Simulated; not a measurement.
Valence configurations of At. All-electron calculation, scalar-relativistic Kohn-Sham, PBEsol, spin-unpolarised, spherical densities, finite nucleus; Fermi nuclear charge, rms radius 5.5391 fm. Program: a radial shooting solver on a logarithmic mesh with Libxc functionals. Energies are relative to [Hg] 6p5; eigenvalues in eV.

| valence | E (eV) | e(4f) | e(5d) | e(6p) | e(6s) |
|---|---|---|---|---|---|
| [Hg] 6p5 | 0.000 | -194.55 | -39.608 | -6.695 | -19.409 |
| [Xe] 4f14 5d10 6s1 6p6 | 12.876 | -196.27 | -41.149 | -7.315 | -20.353 |
| [Xe] 4f14 5d9 6s2 6p6 | 34.713 | -201.12 | -44.207 | -7.664 | -21.292 |
| [Xe] 4f13 5d10 6s2 6p6 | 198.04 | -216.07 | -46.284 | -7.716 | -21.525 |

NIST lists [Hg] 6p5 as the ground configuration; this level of theory agrees among the configurations tried. The energies are those of spherical spin-averaged densities, not of single terms.

Cost: 4 timed runs behind this needed 0.2 s of wall time each, on one thread (processor not recorded).
